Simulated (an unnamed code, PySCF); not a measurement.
Energy difference R1 → P1, each structure at its B3LYP-D3(BJ)/def2-TZVP stationary point, reached from a drawn start; harmonic modes at that level show minima.
R1, C6H6 (SMILES c1ccccc1) (charge 0, multiplicity 1):
```xyz
12

C     -0.7949     1.1404     0.0331
C     -1.3845    -0.1157    -0.0577
C     -0.5896    -1.2561    -0.0908
C      0.7949    -1.1404    -0.0331
C      1.3845     0.1157     0.0577
C      0.5896     1.2561     0.0908
H     -1.4138     2.0283     0.0589
H     -2.4624    -0.2057    -0.1026
H     -1.0486    -2.2340    -0.1615
H      1.4138    -2.0283    -0.0589
H      2.4624     0.2057     0.1026
H      1.0486     2.2340     0.1615
```
P1, C6H6 (SMILES C1=CC1C1C=C1) (charge 0, multiplicity 1):
```xyz
12

C      1.632     1.153     0.105
C      1.988    -0.081     0.216
C      0.628     0.146    -0.387
C     -0.628    -0.146     0.387
C     -1.632    -1.154    -0.105
C     -1.988     0.081    -0.216
H      1.846     2.196     0.264
H      2.713    -0.809     0.535
H      0.504     0.013    -1.464
H     -0.504    -0.013     1.464
H     -1.846    -2.196    -0.264
H     -2.713     0.809    -0.535
```

P less R. No zero-point or thermal terms. One arrangement of each flexible species, with no search for the lowest.

Cores are frozen in the correlated methods.

Programs: unnamed code (Gaussian basis) for Hartree–Fock, density functionals and correlated methods; PySCF for the D3/D4 terms. Each number belongs to the level named beside it.

```
level                    reaction energy (eV)
-----------------------  --------------------
HF/cc-pVTZ                              5.589
PBE-D4/def2-TZVPP                       5.307
BLYP/def2-TZVPP                         5.406
B3LYP/def2-TZVPP                        5.492
PBE0/def2-TZVPP                         5.352
CAM-B3LYP/def2-TZVPP                    5.449
CAM-B3LYP-D4/def2-TZVPP                 5.487
SCS-MP2/cc-pVTZ                         5.345
CCSD/cc-pVTZ                                ?
```

Question: Fill in the missing entries.

Answer: 
- CCSD/cc-pVTZ, reaction energy (eV): 5.329

The unnamed code is a first-principles code.
